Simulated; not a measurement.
Total energies of Mo(CH)(OH)3 (CH4MoO3) from the program at PBE0-D4/def2-TZVP, gas phase (1 Eh = 27.2114 eV = 2625.5 kJ/mol). The reference geometry is relaxed at r2SCAN-D4/def2-SVP.

```xyz
9

Mo   -0.060    0.362    0.041
C     0.221   -1.331   -0.150
H     0.399   -2.405   -0.271
O     1.601    1.202   -0.253
H     2.408    0.715   -0.464
O    -0.688    0.590    1.803
H    -0.804   -0.144    2.421
O    -1.348    0.825   -1.255
H    -1.730    0.186   -1.870
```

```csv
state,geometry,energy (Eh)
charge 0 singlet,reference,-334.28911
charge 1 doublet,reference,-333.93941
charge 1 doublet,relaxed at r2SCAN-D4/def2-SVP,-333.96169
free Mo atom (septet),–,-68.10433
free C atom (triplet),–,-37.80537
free H atom (doublet),–,-0.50104
free O atom (triplet),–,-75.01860
```

In the def2 sets Mo takes a core potential; there is no spin–orbit coupling.

(1) Work out the vertical ionisation energy to the doublet.

(2) How much does the charge 1 doublet relax, and what is the adiabatic ionisation energy?

(3) What is the binding energy per atom against free atoms?

(1) E(charge 1 doublet) − E(charge 0 singlet) = -333.93941 − (-334.28911) = 0.34970 Eh = 9.52 eV. For comparison, −ε of the highest occupied level is 7.40 eV at this level, 2.12 eV less.

(2) Relaxation: -333.93941 − (-333.96169) = 0.02228 Eh = 0.61 eV. Adiabatic ionisation energy: 0.32742 Eh = 8.91 eV, without zero-point energy. 

(3) Atoms: 1 × (-68.10433) + 1 × (-37.80537) + 4 × (-0.50104) + 3 × (-75.01860) = -332.96966 Eh. Binding: -332.96966 − (-334.28911) = 1.31945 Eh = 35.90 eV, or 3.99 eV for each of 9 atoms (no zero-point energy, no counterpoise term).

The restricted singlet is unstable towards broken spin symmetry in Hartree–Fock (as tested in another run); at PBE0-D4/def2-TZVP this wasn't settled.

Time and hardware: 3 timed runs behind this (PBE0-D4/def2-TZVP single point; inputs of 9 atoms) took 2.2 to 26 s of wall time each, on 4 threads of Arm Neoverse V2. Launch command: `dft run in.yaml --threads 4 --pin off --events-out ev --progress --plain --max-ram 3916MiB`. The hosts were shared, and the program was a development build.
